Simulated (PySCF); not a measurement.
## SiSnPH6N

SiSnPH6N is a stannylene (divalent Sn1, bonded to 1 N + 1 P), neutral, singlet. The structure, one conformer, was relaxed in the gas phase by PBE0-D3(BJ)/def2-SVP. No frequency run checks that it is a minimum.

SMILES: [NH2][Sn][PH][SiH3]

```
atom   x (Å)   y (Å)   z (Å)
 Sn1  -1.991   0.167  -0.744
  N2  -0.477   0.647  -2.007
  P3  -0.626   1.012   1.289
 Si4   0.883  -0.645   1.040
  H5   0.397   1.095  -1.749
  H6  -0.514   0.472  -3.007
  H7  -1.416   0.293   2.242
  H8   1.485  -1.001   2.362
  H9   1.961  -0.153   0.132
 H10   0.340  -1.912   0.442
```

Shieldings: GIAO PBE0/pcSseg-1, def2-SVP on Sn; none for Sn. Shifts are against computed references at the same level: H TMS (σ 31.27 ppm), Si TMS (σ 352.0 ppm). Core levels by delta-SCF with SCAN, pcX-2 on the ionised atom and pcseg-1 elsewhere (x2c-SVPall past Kr), spin-free X2C (2p3/2 is the spin-free 2p value less a third of a first-order spin-orbit splitting); from the vacuum level, for chosen atoms.

Task: Give the shieldings and core levels atom by atom.

Result: 
| atoms | bonded to | σ (ppm) | δ (ppm) | core level (eV) |
| --- | --- | --- | --- | --- |
| N2 | 1 Sn + 2 H | 103.7 | - | 1s 403.90 |
| P3 | 1 Si + 1 Sn + 1 H | 541.0 | - | 2p3/2 135.13 |
| Si4 | 1 P + 3 H | 441.8 | -89.8 | 2p3/2 106.47 |
| H5 | 1 N | 26.24 | 5.03 | - |
| H6 | 1 N | 25.93 | 5.34 | - |
| H7 | 1 P | 29.83 | 1.43 | - |
| H8 H9 H10 | 1 Si | 27.35 | 3.92 | - |

Values are those of this one static structure, with the three H of a rotating XH3 group averaged; atoms that internal rotation interchanges would show their mean in an NMR spectrum.

Task: By B3LYP/def2-SVPD (TDDFT singlets, Tamm-Dancoff triplets, ionisation by delta-SCF), where does absorption start, and what does vertical ionisation take?

Result: The lowest singlet lies at 2.97 eV (f 0.009), the strongest of the first 6 at 4.84 eV (f 0.148), the lowest triplet at 2.38 eV; vertical ionisation takes 8.05 eV.

Shieldings and excitations lack spin-orbit coupling, which matters at and next to atoms heavier than Zn. Atoms past Kr carry effective core potentials, except in core-level runs.

Cost: 3 timed runs behind this (inputs of 10 atoms) needed 15 to 56 s of wall time each, on one thread of Arm Neoverse V1. Of these: PBE0/pcSseg-1 Sn:def2-SVP NMR shielding, 15 s; TDDFT B3LYP/def2-SVPD, 56 s. This isn't a like-for-like benchmark. The hosts were shared with other jobs, which can slow a run.
